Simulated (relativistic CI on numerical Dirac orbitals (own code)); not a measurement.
Po60+: sensitivity of the levels to the model

Base calculation: Dirac-Coulomb-Breit CI, KLI orbitals optimised for each configuration, model QED, unscaled Slater integrals.

CI space (outside the closed core [Ne]): 3s2.3p6.3d6, 3s2.3p5.3d7, 3s2.3p4.3d8, 3s.3p6.3d7, 3p6.3d8, 3s.3p5.3d8, 3s2.3p6.3d5.4s, 3s2.3p6.3d5.4p, 3s2.3p4.3d7.4s, 3s2.3p6.3d5.4d, 3s2.3p4.3d7.4p, 3s2.3p5.3d6.4s, 3s2.3p6.3d5.4f, 3s2.3p4.3d7.4d, 3s.3p5.3d7.4s, 3s2.3p5.3d6.4p, 3s2.3p5.3d6.4d, 3s2.3p6.3d4.4s2, 3s.3p6.3d6.4s, 3p6.3d7.4s, 3s2.3p6.3d5.5s, 3p6.3d7.4p, 3p6.3d7.4d, 3s.3p6.3d5.4s2. Levels of other configurations are missing.

Variants: (1) only the first 3 configurations; (2) only the first configuration. Shifts of the energy above 3s2.3p6.3d6 3F_4, in eV, for the lowest level and the first level of each name with at least 55 % of one term (blank where a level changes its place among those of its configuration and J or its character, or is not in the variant):

```tsv
Level	Base	Δ(1)	Δ(2)
3s2.3p6.3d6 3F_4	0.000	0.000	0.000
3s2.3p6.3d6 3P_0	32.746	+0.165	+1.908
3s2.3p6.3d6 5D_3	120.352	-0.051	-0.439
3s2.3p6.3d6 3H_6	130.134	-0.226	-1.329
3s2.3p6.3d6 3G_5	130.388	-0.145	-0.932
3s2.3p6.3d6 3P_1	159.318	+0.215	+0.829
3s2.3p6.3d6 3F_3	160.497	+0.131	+0.608
3s2.3p6.3d6 5D_2	246.581	+0.037	-0.323
3s2.3p6.3d6 5D_0	249.760	-0.159	-0.156
3s2.3p6.3d6 3H_5	258.205	-0.198	-1.131
3s2.3p6.3d6 1I_6	261.700	-0.292	-1.503
3s2.3p6.3d6 1D_2	313.706	+0.160	+1.254
3s2.3p6.3d6 1S_0	335.632	+0.194	+2.314
3s2.3p5.3d7 5G°_6	503.884	-0.096
```

At this charge energies of transitions that change n are usually good to better than 1 %, and those within a shell (Δn = 0) to a few per cent.

Ionisation energy from one configuration of each of the two ions, the ground ones as tabulated or assumed: base 6404.78 eV. The NIST ASD value (theoretical) is 6405 ± 10 eV.

LS names give the leading component of a level, which can be under half, so a name can repeat, a term be missing and a line seem to break the LS rules.

Time and hardware: 3 timed runs behind this took 0.06 to 17 s of wall time each, on one thread (processor not recorded).
